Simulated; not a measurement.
O, configuration [He] 2s2 2p4 (the NIST ground configuration). Calculated with a radial shooting solver on a logarithmic mesh with Libxc functionals: scalar-relativistic Kohn-Sham, PBE, spin-polarised, spherical densities, point nucleus; open shells are filled with parallel spins first.

Normalised radial functions P(r) = r R(r), r in bohr:

```
   r/bohr * 1s up, o 1s down, + 2p down (the largest magnitude, 2.01, reaches the edge; | marks zero, & curves that meet)
  0.01634 +                &
  0.02028 +                   &
  0.02517 +                       &
  0.03099 +                            &
  0.03846 |+                               *o
  0.04774 |+                                     &
  0.05925 |+                                          &
  0.07295 | +                                             &
  0.09053 | +                                                 &
   0.1124 |  +                                                   &
   0.1395 |    +                                                 &
   0.1717 |     +                                              &
   0.2131 |       +                                       &
   0.2645 |          +                            &
   0.3282 |             +                &
   0.4041 |               +     &
   0.5016 |            &     +
   0.6225 |      &             +
   0.7664 |  &                  +
   0.9512 |&                    +
    1.181 &                    +
    1.465 &                 +
    1.804 &              +
    2.239 &          +
    2.779 &       +
    3.449 &    +
    4.246 &  +
     5.27 &+
```

1s up: eigenvalue -514.81 eV, 0 radial nodes, <r> = 0.200 bohr, 90 % of the charge inside 0.358 bohr. 1s down: eigenvalue -513.58 eV, 0 radial nodes, <r> = 0.199 bohr, 90 % of the charge inside 0.357 bohr. 2p down: eigenvalue -7.186 eV, 0 radial nodes, <r> = 1.33 bohr, 90 % of the charge inside 2.38 bohr.

The calculation behind this took 0.14 s on one thread (processor not recorded).
